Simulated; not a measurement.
A made-up structure of C$_{2}$H$_{5}$NSi, closed shell:

C1  (0.162, -0.055, 0.088)
Si2  (-0.119, 1.461, -0.935)
N3  (1.275, -0.851, 0.952)
C4  (-0.093, -1.611, 0.955)
H5  (1.084, 2.213, -0.991)
H6  (-1.149, 2.252, -0.360)
H7  (-0.513, 1.095, -2.249)
H8  (-0.600, -1.662, 1.919)
H9  (-0.099, -2.570, 0.437)
(Å)

It is relaxed with PBE-D4/def2-SVP and then PBE0-D4/def2-TZVP. Atoms count as bonded within 1.22 times the sum of their covalent radii (H–H: 0.88 Å). The end point is not checked to be a true minimum.

Task: Does its bonding change? (Judge from chemistry; the calculation decides.)

Result: By the calculation: No: no bond forms or breaks.

Where it ends: The first stage lowers the energy by 3.07 eV in 8 steps. It ends as C₂H₅NSi ([SiH3]C1=NC1):
```
9
angstrom
C 0.2921 -0.1779 0.2075
Si -0.0824 1.3157 -0.8336
N 1.2265 -0.7155 0.8519
C -0.0945 -1.4341 0.8464
H 1.1276 2.1636 -0.9450
H -1.1902 2.0555 -0.1812
H -0.5205 0.8385 -2.1680
H -0.6595 -1.4243 1.7740
H -0.1502 -2.3491 0.2640
```

For scale, one of the runs: PBE0-D4/def2-TZVP relaxation, 160 basis functions, launched by `dft run in.yaml --threads 2 --pin off --events-out ev --progress --plain --max-ram 4352MiB`. The run took about 28 s on 2 CPU threads of an Intel Xeon Platinum 8259CL (shared host).
